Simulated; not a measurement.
## Nudged elastic band run: BH8N3

Input file:

```yaml
crystal:
  periodic: [false, false, false]
  atoms:
    - { symbol: B, position_ang: [-0.033911, -0.834359, -0.63905] }
    - { symbol: H, position_ang: [0.073467, -2.036291, -0.659193] }
    - { symbol: "N", position_ang: [1.125529, -0.024744, -0.642354] }
    - { symbol: H, position_ang: [2.061353, -0.41414, -0.650353] }
    - { symbol: H, position_ang: [1.084368, 0.988865, -0.509649] }
    - { symbol: "N", position_ang: [-1.3442, -0.267155, -0.583386] }
    - { symbol: H, position_ang: [-2.169611, -0.84385, -0.708221] }
    - { symbol: H, position_ang: [-1.516068, 0.716131, -0.783063] }
    - { symbol: "N", position_ang: [0.054771, 2.415989, 0.893315] }
    - { symbol: H, position_ang: [-0.493083, 1.609881, 1.214478] }
    - { symbol: H, position_ang: [0.777252, 2.566643, 1.604545] }
    - { symbol: H, position_ang: [-0.56497, 3.231129, 0.940332] }
basis:
  gaussian: { orbitals: def2-mTZVP }
hamiltonian:
  xc: pbe
  dispersion: d4
neb:
  order_check: false
  images: 7
  f_tol: 0.05
  max_iterations: 60
  final_atoms:
    - { symbol: B, position_ang: [-0.31867843, 0.68777375, -0.5612353] }
    - { symbol: H, position_ang: [1.40053174, -0.07309531, 2.81856729] }
    - { symbol: "N", position_ang: [0.95258871, 0.17633508, -0.99831477] }
    - { symbol: H, position_ang: [1.02439217, -0.55504505, -1.6981011] }
    - { symbol: H, position_ang: [1.76447916, 0.20347227, -0.38961049] }
    - { symbol: "N", position_ang: [-1.54078092, 0.19206725, -1.12184574] }
    - { symbol: H, position_ang: [-1.58657615, -0.61205843, -1.73768417] }
    - { symbol: H, position_ang: [-2.42880783, 0.67548285, -1.03856544] }
    - { symbol: "N", position_ang: [-0.34647757, 1.69863856, 0.46716382] }
    - { symbol: H, position_ang: [-1.21929089, 2.10650083, 0.78917361] }
    - { symbol: H, position_ang: [0.43550494, 2.33440714, 0.59300885] }
    - { symbol: H, position_ang: [0.91801205, 0.27362007, 2.35484443] }
  initial_path:
    images:
      - { positions_ang: [[-0.033911, -0.834359, -0.63905], [0.073467, -2.036291, -0.659193], [1.125529, -0.024744, -0.642354], [2.061353, -0.41414, -0.650353], [1.084368, 0.988865, -0.509649], [-1.3442, -0.267155, -0.583386], [-2.169611, -0.84385, -0.708221], [-1.516068, 0.716131, -0.783063], [0.054771, 2.415989, 0.893315], [-0.493083, 1.609881, 1.214478], [0.777252, 2.566643, 1.604545], [-0.56497, 3.231129, 0.940332]] }
      - { positions_ang: [[-0.02072572, -0.62515797, -0.49974942], [0.07732102, -1.57688801, -0.13355612], [1.17513065, 0.01888932, -0.70798572], [1.99718807, -0.4883005, -0.81143634], [1.2472114, 1.01943033, -0.65171814], [-1.34734581, -0.18598348, -0.63601963], [-2.12642108, -0.82970113, -0.72525698], [-1.55142527, 0.77209502, -0.91190736], [-0.01780662, 2.22265964, 0.853758], [-0.6661341, 1.73539007, 1.08526187], [0.72505257, 2.45329756, 1.51361698], [-0.43714812, 2.59236816, 1.10239387]] }
      - { positions_ang: [[-0.00754044, -0.41595695, -0.36044883], [0.08117504, -1.11748503, 0.39208075], [1.2247323, 0.06252264, -0.77361744], [1.93302314, -0.56246101, -0.97251969], [1.41005481, 1.04999567, -0.79378728], [-1.35049161, -0.10481195, -0.68865327], [-2.08323116, -0.81555227, -0.74229296], [-1.58678255, 0.82805904, -1.04075173], [-0.09038424, 2.02933028, 0.814201], [-0.83918519, 1.86089915, 0.95604574], [0.67285315, 2.33995212, 1.42268897], [-0.30932624, 1.95360732, 1.26445574]] }
      - { positions_ang: [[0.00564484, -0.20675592, -0.22114825], [0.08502906, -0.65808204, 0.91771763], [1.27433395, 0.10615595, -0.83924916], [1.8688582, -0.63662151, -1.13360303], [1.57289821, 1.080561, -0.93585642], [-1.35363742, -0.02364043, -0.7412869], [-2.04004124, -0.8014034, -0.75932894], [-1.62213982, 0.88402305, -1.16959609], [-0.16296187, 1.83600092, 0.77464399], [-1.01223629, 1.98640822, 0.82682961], [0.62065372, 2.22660668, 1.33176095], [-0.18150435, 1.31484648, 1.42651761]] }
      - { positions_ang: [[0.01883012, 0.0024451, -0.08184767], [0.08888308, -0.19867906, 1.4433545], [1.3239356, 0.14978927, -0.90488088], [1.80469327, -0.71078202, -1.29468637], [1.73574161, 1.11112634, -1.07792556], [-1.35678322, 0.0575311, -0.79392053], [-1.99685132, -0.78725453, -0.77636492], [-1.6574971, 0.93998707, -1.29844046], [-0.23553949, 1.64267155, 0.73508699], [-1.18528738, 2.1119173, 0.69761348], [0.56845429, 2.11326124, 1.24083293], [-0.05368247, 0.67608564, 1.58857948]] }
      - { positions_ang: [[-0.06554702, 0.17377727, -0.20169458], [0.41679525, -0.16728312, 1.7871577], [1.23109888, 0.15642573, -0.92823935], [1.609618, -0.67184778, -1.39554005], [1.742926, 0.88421282, -0.90584679], [-1.40278265, 0.09116514, -0.87590184], [-1.89428252, -0.74345551, -1.01669473], [-1.85032478, 0.87386101, -1.2334717], [-0.26327401, 1.65666331, 0.6681062], [-1.19378826, 2.11056318, 0.72050351], [0.53521695, 2.16854772, 1.07887691], [0.18924116, 0.57546924, 1.78014572]] }
      - { positions_ang: [[-0.14992416, 0.34510943, -0.32154149], [0.74470741, -0.13588718, 2.1309609], [1.13826215, 0.16306218, -0.95159782], [1.41454272, -0.63291353, -1.49639374], [1.75011039, 0.6572993, -0.73376803], [-1.44878207, 0.12479917, -0.95788314], [-1.79171373, -0.69965648, -1.25702454], [-2.04315246, 0.80773496, -1.16850295], [-0.29100853, 1.67065506, 0.60112541], [-1.20228914, 2.10920906, 0.74339354], [0.50197962, 2.22383419, 0.91692089], [0.43216479, 0.47485285, 1.97171196]] }
      - { positions_ang: [[-0.23430129, 0.51644159, -0.44138839], [1.07261958, -0.10449125, 2.4747641], [1.04542543, 0.16969863, -0.9749563], [1.21946745, -0.59397929, -1.59724742], [1.75729477, 0.43038578, -0.56168926], [-1.4947815, 0.15843321, -1.03986444], [-1.68914494, -0.65585746, -1.49735436], [-2.23598014, 0.7416089, -1.10353419], [-0.31874305, 1.68464681, 0.53414462], [-1.21079001, 2.10785494, 0.76628357], [0.46874228, 2.27912066, 0.75496487], [0.67508842, 0.37423646, 2.16327819]] }
      - { positions_ang: [[-0.31867843, 0.68777375, -0.5612353], [1.40053174, -0.07309531, 2.81856729], [0.95258871, 0.17633508, -0.99831477], [1.02439217, -0.55504505, -1.6981011], [1.76447916, 0.20347227, -0.38961049], [-1.54078092, 0.19206725, -1.12184574], [-1.58657615, -0.61205843, -1.73768417], [-2.42880783, 0.67548285, -1.03856544], [-0.34647757, 1.69863856, 0.46716382], [-1.21929089, 2.10650083, 0.78917361], [0.43550494, 2.33440714, 0.59300885], [0.91801205, 0.27362007, 2.35484443]] }
```

Launched with:

```bash
$ dft run input.yaml --threads 2 --pin off --max-ram 3072MiB --backend cpu --events-out ev --progress --plain --runs-dir out
```

Output, in part (warnings, iteration lines):

```
NEB end point (image 0): max|allowed force component| = 2.758e-2 eV/Å (the criterion of neb.relax_end_points is 1.000e-2)
NEB end point (image 8): max|allowed force component| = 2.244e-2 eV/Å (the criterion of neb.relax_end_points is 1.000e-2)
NEB iter   1: max|band force component| = 1.437e2 eV/Å  barrier→ = 32.1100 eV  barrier← = 32.3332 eV  Δτ_max = 0.2000 Å  (253 SCF iters)
NEB iter   2: max|band force component| = 3.376e1 eV/Å  barrier→ = 10.4038 eV  barrier← = 10.6270 eV  Δτ_max = 0.2000 Å  (247 SCF iters)
NEB iter   3: max|band force component| = 1.894e1 eV/Å  barrier→ = 7.0068 eV  barrier← = 7.2300 eV  Δτ_max = 0.2000 Å  (229 SCF iters)
NEB iter   4: max|band force component| = 6.935e0 eV/Å  barrier→ = 4.5095 eV  barrier← = 4.7327 eV  Δτ_max = 0.2000 Å  (224 SCF iters)
NEB iter   5: max|band force component| = 3.731e0 eV/Å  barrier→ = 3.5538 eV  barrier← = 3.7770 eV  Δτ_max = 0.2000 Å  (224 SCF iters)
NEB iter   6: max|band force component| = 2.737e0 eV/Å  barrier→ = 3.0662 eV  barrier← = 3.2893 eV  Δτ_max = 0.1997 Å  (224 SCF iters)
NEB iter   7: max|band force component| = 2.723e0 eV/Å  barrier→ = 1.7202 eV  barrier← = 1.9434 eV  Δτ_max = 0.2000 Å  (217 SCF iters)
NEB iter   8: max|band force component| = 9.644e0 eV/Å  barrier→ = 3.5344 eV  barrier← = 3.7576 eV  Δτ_max = 0.0995 Å  (212 SCF iters)
NEB iter   9: max|band force component| = 4.163e0 eV/Å  barrier→ = 1.8117 eV  barrier← = 2.0348 eV  Δτ_max = 0.2000 Å  (200 SCF iters)
NEB iter  10: max|band force component| = 1.704e0 eV/Å  barrier→ = 1.4777 eV  barrier← = 1.7008 eV  Δτ_max = 0.2000 Å  (208 SCF iters)
NEB iter  11: max|band force component| = 1.099e0 eV/Å  barrier→ = 1.0103 eV  barrier← = 1.2335 eV  Δτ_max = 0.2000 Å  (206 SCF iters)
NEB iter  12: max|band force component| = 1.117e0 eV/Å  barrier→ = 1.0854 eV  barrier← = 1.3085 eV  Δτ_max = 0.1008 Å  (217 SCF iters)
NEB iter  13: max|band force component| = 8.440e-1 eV/Å  barrier→ = 1.0089 eV  barrier← = 1.2321 eV  Δτ_max = 0.1006 Å  (203 SCF iters)
NEB iter  14: max|band force component| = 7.554e-1 eV/Å  barrier→ = 0.8728 eV  barrier← = 1.0960 eV  Δτ_max = 0.2000 Å  (201 SCF iters)
NEB iter  15: max|band force component| = 7.388e-1 eV/Å  barrier→ = 1.1763 eV  barrier← = 1.3995 eV  Δτ_max = 0.2000 Å  (207 SCF iters)
NEB iter  16: max|band force component| = 6.177e-1 eV/Å  barrier→ = 1.4799 eV  barrier← = 1.7031 eV  Δτ_max = 0.2000 Å  (200 SCF iters)
NEB iter  17: max|band force component| = 7.005e-1 eV/Å  barrier→ = 1.6833 eV  barrier← = 1.9065 eV  Δτ_max = 0.2000 Å  (211 SCF iters)
NEB iter  18: max|band force component| = 8.803e-1 eV/Å  barrier→ = 1.6340 eV  barrier← = 1.8572 eV  Δτ_max = 0.2000 Å  (206 SCF iters)
NEB iter  19: max|band force component| = 5.648e-1 eV/Å  barrier→ = 1.4586 eV  barrier← = 1.6818 eV  Δτ_max = 0.1983 Å  (209 SCF iters)
NEB iter  20: max|band force component| = 7.902e-1 eV/Å  barrier→ = 1.3157 eV  barrier← = 1.5389 eV  CI = image 5  Δτ_max = 0.2000 Å  (207 SCF iters)
NEB iter  21: max|band force component| = 8.618e-1 eV/Å  barrier→ = 1.1034 eV  barrier← = 1.3266 eV  CI = image 5  Δτ_max = 0.1996 Å  (200 SCF iters)
NEB iter  22: max|band force component| = 9.056e-1 eV/Å  barrier→ = 0.8872 eV  barrier← = 1.1104 eV  CI = image 5  Δτ_max = 0.1997 Å  (193 SCF iters)
NEB iter  23: max|band force component| = 8.822e-1 eV/Å  barrier→ = 0.6957 eV  barrier← = 0.9189 eV  CI = image 5  Δτ_max = 0.1997 Å  (207 SCF iters)
NEB iter  24: max|band force component| = 8.051e-1 eV/Å  barrier→ = 0.5234 eV  barrier← = 0.7466 eV  CI = image 5  Δτ_max = 0.1985 Å  (197 SCF iters)
NEB iter  25: max|band force component| = 9.309e-1 eV/Å  barrier→ = 0.4097 eV  barrier← = 0.6329 eV  CI = image 4  Δτ_max = 0.2000 Å  (199 SCF iters)
NEB iter  26: max|band force component| = 5.349e-1 eV/Å  barrier→ = 0.4438 eV  barrier← = 0.6670 eV  CI = image 4  Δτ_max = 0.2000 Å  (198 SCF iters)
NEB iter  27: max|band force component| = 1.077e0 eV/Å  barrier→ = 0.4904 eV  barrier← = 0.7136 eV  CI = image 4  Δτ_max = 0.1970 Å  (195 SCF iters)
NEB iter  28: max|band force component| = 1.535e0 eV/Å  barrier→ = 0.5798 eV  barrier← = 0.8030 eV  CI = image 4  Δτ_max = 0.2000 Å  (204 SCF iters)
NEB iter  29: max|band force component| = 2.046e0 eV/Å  barrier→ = 0.6874 eV  barrier← = 0.9106 eV  CI = image 4  Δτ_max = 0.1986 Å  (198 SCF iters)
NEB iter  30: max|band force component| = 2.275e0 eV/Å  barrier→ = 0.8335 eV  barrier← = 1.0567 eV  CI = image 4  Δτ_max = 0.2000 Å  (197 SCF iters)
NEB iter  31: max|band force component| = 2.345e0 eV/Å  barrier→ = 0.9454 eV  barrier← = 1.1686 eV  CI = image 4  Δτ_max = 0.1977 Å  (204 SCF iters)
NEB iter  32: max|band force component| = 2.211e0 eV/Å  barrier→ = 0.9986 eV  barrier← = 1.2218 eV  CI = image 4  Δτ_max = 0.1970 Å  (198 SCF iters)
NEB iter  33: max|band force component| = 2.004e0 eV/Å  barrier→ = 0.9674 eV  barrier← = 1.1906 eV  CI = image 4  Δτ_max = 0.1964 Å  (208 SCF iters)
NEB iter  34: max|band force component| = 1.566e0 eV/Å  barrier→ = 1.0260 eV  barrier← = 1.2492 eV  CI = image 4  Δτ_max = 0.1963 Å  (205 SCF iters)
NEB iter  35: max|band force component| = 1.020e0 eV/Å  barrier→ = 0.9033 eV  barrier← = 1.1265 eV  CI = image 4  Δτ_max = 0.2000 Å  (204 SCF iters)
NEB iter  36: max|band force component| = 9.693e-1 eV/Å  barrier→ = 0.8295 eV  barrier← = 1.0527 eV  CI = image 4  Δτ_max = 0.1979 Å  (200 SCF iters)
NEB iter  37: max|band force component| = 1.188e0 eV/Å  barrier→ = 0.7614 eV  barrier← = 0.9846 eV  CI = image 4  Δτ_max = 0.2000 Å  (199 SCF iters)
NEB iter  38: max|band force component| = 1.331e0 eV/Å  barrier→ = 0.6960 eV  barrier← = 0.9192 eV  CI = image 4  Δτ_max = 0.2000 Å  (196 SCF iters)
NEB iter  39: max|band force component| = 1.669e0 eV/Å  barrier→ = 0.8307 eV  barrier← = 1.0539 eV  CI = image 4  Δτ_max = 0.1992 Å  (203 SCF iters)
NEB iter  40: max|band force component| = 1.822e0 eV/Å  barrier→ = 0.7997 eV  barrier← = 1.0229 eV  CI = image 4  Δτ_max = 0.2000 Å  (193 SCF iters)
NEB iter  41: max|band force component| = 1.327e0 eV/Å  barrier→ = 0.7139 eV  barrier← = 0.9371 eV  CI = image 4  Δτ_max = 0.2000 Å  (193 SCF iters)
NEB iter  42: max|band force component| = 1.665e0 eV/Å  barrier→ = 0.8155 eV  barrier← = 1.0387 eV  CI = image 4  Δτ_max = 0.2000 Å  (203 SCF iters)
NEB iter  43: max|band force component| = 1.463e0 eV/Å  barrier→ = 0.8215 eV  barrier← = 1.0447 eV  CI = image 4  Δτ_max = 0.1970 Å  (193 SCF iters)
NEB iter  44: max|band force component| = 1.225e0 eV/Å  barrier→ = 0.7721 eV  barrier← = 0.9953 eV  CI = image 4  Δτ_max = 0.1962 Å  (199 SCF iters)
NEB iter  45: max|band force component| = 1.533e0 eV/Å  barrier→ = 0.7779 eV  barrier← = 1.0010 eV  CI = image 4  Δτ_max = 0.1953 Å  (197 SCF iters)
NEB iter  46: max|band force component| = 1.770e0 eV/Å  barrier→ = 0.8837 eV  barrier← = 1.1069 eV  CI = image 4  Δτ_max = 0.1379 Å  (204 SCF iters)
NEB iter  47: max|band force component| = 2.200e0 eV/Å  barrier→ = 0.9451 eV  barrier← = 1.1683 eV  CI = image 4  Δτ_max = 0.0907 Å  (208 SCF iters)
NEB iter  48: max|band force component| = 2.326e0 eV/Å  barrier→ = 1.1071 eV  barrier← = 1.3303 eV  CI = image 4  Δτ_max = 0.1092 Å  (204 SCF iters)
NEB iter  49: max|band force component| = 2.451e0 eV/Å  barrier→ = 1.3060 eV  barrier← = 1.5292 eV  CI = image 4  Δτ_max = 0.1971 Å  (201 SCF iters)
NEB iter  50: max|band force component| = 2.642e0 eV/Å  barrier→ = 1.3568 eV  barrier← = 1.5799 eV  CI = image 4  Δτ_max = 0.1985 Å  (200 SCF iters)
NEB iter  51: max|band force component| = 2.328e0 eV/Å  barrier→ = 1.2126 eV  barrier← = 1.4358 eV  CI = image 4  Δτ_max = 0.1978 Å  (198 SCF iters)
NEB iter  52: max|band force component| = 2.409e0 eV/Å  barrier→ = 1.3296 eV  barrier← = 1.5528 eV  CI = image 4  Δτ_max = 0.1970 Å  (207 SCF iters)
NEB iter  53: max|band force component| = 2.246e0 eV/Å  barrier→ = 1.2074 eV  barrier← = 1.4305 eV  CI = image 4  Δτ_max = 0.1977 Å  (206 SCF iters)
NEB iter  54: max|band force component| = 1.781e0 eV/Å  barrier→ = 0.9785 eV  barrier← = 1.2017 eV  CI = image 4  Δτ_max = 0.1988 Å  (199 SCF iters)
NEB iter  55: max|band force component| = 2.065e0 eV/Å  barrier→ = 1.0555 eV  barrier← = 1.2787 eV  CI = image 4  Δτ_max = 0.1968 Å  (206 SCF iters)
NEB iter  56: max|band force component| = 1.871e0 eV/Å  barrier→ = 0.9989 eV  barrier← = 1.2221 eV  CI = image 4  Δτ_max = 0.1989 Å  (205 SCF iters)
NEB iter  57: max|band force component| = 2.078e0 eV/Å  barrier→ = 1.0556 eV  barrier← = 1.2788 eV  CI = image 4  Δτ_max = 0.1966 Å  (202 SCF iters)
NEB iter  58: max|band force component| = 1.949e0 eV/Å  barrier→ = 1.0253 eV  barrier← = 1.2484 eV  CI = image 4  Δτ_max = 0.1991 Å  (200 SCF iters)
NEB iter  59: max|band force component| = 2.110e0 eV/Å  barrier→ = 1.0465 eV  barrier← = 1.2697 eV  CI = image 4  Δτ_max = 0.2000 Å  (202 SCF iters)
NEB iter  60: max|band force component| = 1.899e0 eV/Å  barrier→ = 0.9042 eV  barrier← = 1.1274 eV  CI = image 4  Δτ_max = 0.1993 Å  (209 SCF iters)
Error: NEB band did not converge after 60 iterations: max|band force component| = 1.90e0 eV/Å (threshold 5.0e-2); raise `neb.max_iterations` in a new run, which can start from the last band evaluated (`neb.initial_path`, with `crystal.atoms` and `neb.final_atoms` set to its first and last images), …
```

The run ended unconverged. The band didn't meet its force threshold, so its energies are provisional: the largest band force was still 1.90 eV/Å, and over the last iterations the top moved between 0.90 and 1.05 eV. Neighbouring images lie up to 3.5 Å apart, so the band is torn or far too coarse. The orbitals stay closed-shell, which can raise the energy where a bond breaks towards radicals; this wasn't checked here.

Final band (atoms are numbered from 1 in the order of the input):

| image | path coordinate (Å) | energy (kcal/mol) | B1–H2 (Å) | N9–H12 (Å) | B1–N9 (Å) |
| --- | --- | --- | --- | --- | --- |
| 0 | 0.00 | 0.0 | 1.21 | 1.03 | 3.59 |
| 1 | 3.46 | 2.3 | 1.20 | 1.02 | 3.91 |
| 2 | 6.93 | -0.2 | 1.21 | 1.02 | 4.12 |
| 3 | 10.40 | 7.2 | 1.20 | 1.04 | 3.47 |
| 4 | 13.86 | 20.9 | 1.24 | 1.03 | 1.71 |
| 5 | 16.68 | -2.0 | 2.82 | 2.45 | 1.43 |
| 6 | 19.49 | -5.1 | 4.00 | 2.67 | 1.44 |
| 7 | 22.31 | -5.0 | 3.80 | 2.70 | 1.44 |
| 8 | 25.12 | -5.1 | 3.87 | 2.68 | 1.44 |

Run time: 24 min on 2 threads of Intel(R) Xeon(R) Processor @ 2.50GHz (Skylake/Cascade Lake), with other jobs on the host, peak memory 0.15 GiB.
